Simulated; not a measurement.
Program: an electronic-structure code.

input.yaml

```yaml
crystal:
  periodic: [false, false, false]
  atoms:
    - { symbol: C, position_ang: [-2.125259, -0.403582, 0.029439] }
    - { symbol: C, position_ang: [-0.951923, -0.340827, 0.385092] }
    - { symbol: B, position_ang: [0.502299, -0.227255, 0.742585] }
    - { symbol: Mg, position_ang: [1.92797, 0.693114, -0.786239] }
    - { symbol: H, position_ang: [-3.157476, -0.468241, -0.261499] }
    - { symbol: H, position_ang: [0.832653, -0.636701, 1.834786] }
    - { symbol: H, position_ang: [2.971736, 1.383492, -1.944164] }
magnetization:
  spin_polarized: true
  initial_magnetization: 1
basis:
  gaussian: { orbitals: def2-SVP }
hamiltonian:
  xc: b3lyp
  dispersion: d4
neb:
  order_check: false
  images: 7
  f_tol: 0.03
  max_iterations: 8
  optimiser: fire
  climbing: immediate
  final_atoms:
    - { symbol: C, position_ang: [-1.83374625, -0.33187593, -0.14082835] }
    - { symbol: C, position_ang: [-0.61543075, -0.31284718, -0.03604313] }
    - { symbol: B, position_ang: [0.89593109, -0.35908627, 0.09728746] }
    - { symbol: Mg, position_ang: [1.46466813, 2.27808693, 0.00010314] }
    - { symbol: H, position_ang: [-2.90389822, -0.34661329, -0.23035869] }
    - { symbol: H, position_ang: [1.40698316, -0.40499581, 1.19192224] }
    - { symbol: H, position_ang: [1.58549284, -0.52266845, -0.88208268] }
  initial_path:
    images:
      - { positions_ang: [[-2.125259, -0.403582, 0.029439], [-0.951923, -0.340827, 0.385092], [0.502299, -0.227255, 0.742585], [1.92797, 0.693114, -0.786239], [-3.157476, -0.468241, -0.261499], [0.832653, -0.636701, 1.834786], [2.971736, 1.383492, -1.944164]] }
      - { positions_ang: [[-2.03918317, -0.37324986, -0.00424146], [-0.8663693, -0.30796896, 0.34279828], [0.58919043, -0.18149676, 0.67011042], [1.72738182, 0.72303853, -0.95262379], [-3.07155178, -0.44739483, -0.27049694], [0.942344, -0.57686158, 1.74874906], [2.71818799, 1.16393346, -1.53429558]] }
      - { positions_ang: [[-1.95310734, -0.34291771, -0.03792192], [-0.7808156, -0.27511093, 0.30050456], [0.67608187, -0.13573852, 0.59763583], [1.52679365, 0.75296306, -1.11900857], [-2.98562756, -0.42654865, -0.27949487], [1.05203501, -0.51702216, 1.66271213], [2.46463998, 0.94437492, -1.12442715]] }
      - { positions_ang: [[-1.86703151, -0.31258557, -0.07160238], [-0.6952619, -0.24225289, 0.25821083], [0.7629733, -0.08998029, 0.52516125], [1.32620547, 0.78288759, -1.28539336], [-2.89970334, -0.40570248, -0.28849281], [1.16172601, -0.45718274, 1.57667519], [2.21109197, 0.72481638, -0.71455873]] }
      - { positions_ang: [[-1.78095569, -0.28225342, -0.10528285], [-0.60970821, -0.20939485, 0.21591711], [0.84986474, -0.04422205, 0.45268667], [1.1256173, 0.81281212, -1.45177814], [-2.81377912, -0.38485631, -0.29749074], [1.27141702, -0.39734333, 1.49063825], [1.95754396, 0.50525783, -0.3046903]] }
      - { positions_ang: [[-1.79415333, -0.29465905, -0.11416922], [-0.61113884, -0.23525793, 0.15292705], [0.86138133, -0.1229381, 0.36383687], [1.21038, 1.17913083, -1.08880782], [-2.83630889, -0.37529555, -0.28070773], [1.30530855, -0.39925645, 1.41595925], [1.86453118, 0.24827626, -0.4490384]] }
      - { positions_ang: [[-1.80735097, -0.30706468, -0.1230556], [-0.61256948, -0.26112102, 0.08993699], [0.87289791, -0.20165416, 0.27498707], [1.29514271, 1.54544953, -0.7258375], [-2.85883867, -0.3657348, -0.26392471], [1.33920009, -0.40116957, 1.34128025], [1.7715184, -0.00870531, -0.59338649]] }
      - { positions_ang: [[-1.82054861, -0.3194703, -0.13194197], [-0.61400011, -0.2869841, 0.02694693], [0.8844145, -0.28037021, 0.18613726], [1.37990542, 1.91176823, -0.36286718], [-2.88136844, -0.35617404, -0.2471417], [1.37309162, -0.40308269, 1.26660125], [1.67850562, -0.26568688, -0.73773459]] }
      - { positions_ang: [[-1.83374625, -0.33187593, -0.14082835], [-0.61543075, -0.31284718, -0.03604313], [0.89593109, -0.35908627, 0.09728746], [1.46466813, 2.27808693, 0.00010314], [-2.90389822, -0.34661329, -0.23035869], [1.40698316, -0.40499581, 1.19192224], [1.58549284, -0.52266845, -0.88208268]] }
```

Run as:

```bash
$ dft run input.yaml --threads 1 --pin off --max-ram 2048MiB --backend cpu --events-out ev --progress --plain --runs-dir out
```

Question: Does this input run?

Answer: The input was rejected before any iteration.

```
Error: a molecule whose nuclei and cores have a total charge of 32 cannot have a net charge of 0 together with 1 unpaired electrons
```

Run time: the B3LYP-D4/def2-SVP path search behind this (7 atoms in its input) lasted 0.03 s of wall time on one thread of Intel Xeon 6975P-C (Granite Rapids), with a peak memory of 0.051 GiB. The host was shared, so the time is rough. The program was a development build.
